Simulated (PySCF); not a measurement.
Isomers C₉H₁₁P:

A. SMILES CC1=CC(PC=C)=CC=C1
B. SMILES Cc1ccpc(C2CC2)c1
C. `C=Cc1c(C)ccpc1C`
D. `Cc1cpccc1C1CC1`
E. SMILES Cc1cccc(C2CC2)p1

Spectrum 1. 13C{1H} NMR (computed): δ 176.1 (C), 165.1 (CH), 151.8 (C), 148.9 (CH), 142.9 (C), 138.1 (CH), 126.9 (CH2), 28.6 (CH3), 28.0 (CH3).

Spectrum 2. 13C{1H} NMR (computed): δ 164.8 (CH), 163.3 (CH), 150.1 (C), 147.7 (C), 139.2 (CH), 27.3 (CH3), 20.7 (CH), 8.6 (CH2).

Spectrum 3. 13C{1H} NMR (computed): δ 148.8 (CH), 143.7 (C), 143.6 (C), 137.7 (CH), 135.6 (CH), 134.8 (CH), 133.4 (CH), 126.3 (CH2), 24.1 (CH3).

Spectrum 4. 13C{1H} NMR (computed): δ 191.4 (C), 165.7 (CH), 143.9 (C), 138.5 (CH), 136.7 (CH), 26.4 (CH3), 25.7 (CH), 22.7 (CH2).

Spectrum 5. 13C{1H} NMR (computed): δ 192.2 (C), 180.3 (C), 136.7 (CH), 134.8 (CH), 134.3 (CH), 28.1 (CH3), 25.5 (CH), 22.9 (CH2).

Non-relativistic Hamiltonian, no solvent model, a single conformation, rapidly exchanging positions averaged. Shieldings: GIAO PBE0/pcSseg-1; geometry from GFN2-xTB; PySCF 2.14.

Chemical shifts δ = σref − σ; TMS for 13C, all at this level. Splittings of carbon signals by F and P are missing where no couplings were computed. Shifts are as computed. Against solution values, carbons near 30 ppm lie about +3 ppm off and those near 130 ppm about +5 ppm. Of 1211 compounds with measured shifts, 218 miss one by over three times the rms of a fit or turn the order of signals round; such compounds aren't used in these exercises.

**Question.** Match each spectrum to its structure.

**Answer.** 1–C, 2–D, 3–A, 4–B, 5–E.

- Spectrum 1 (C): 9 13C signals; δC 148.9 is an alkene CH; δC 138.1 is an aromatic CH.
- Spectrum 2 (D): 8 13C signals; δC 139.2 is an aromatic CH; δC 27.3 is a methyl carbon on an aromatic ring.
- Spectrum 3 (A): 9 13C signals; δC 148.8 is an alkene CH; δC 137.7 is an aromatic CH.
- Spectrum 4 (B): 8 13C signals; δC 138.5 is an aromatic CH; δC 136.7 is an aromatic CH.
- Spectrum 5 (E): 8 13C signals; δC 136.7 is an aromatic CH; δC 134.8 is an aromatic CH.

Run times: 5 timed runs behind this (PBE0/pcSseg-1 NMR shielding; inputs of 21 atoms) took 1.9 to 2.6 min of wall time each (median 2 min), on one thread (processor not recorded).
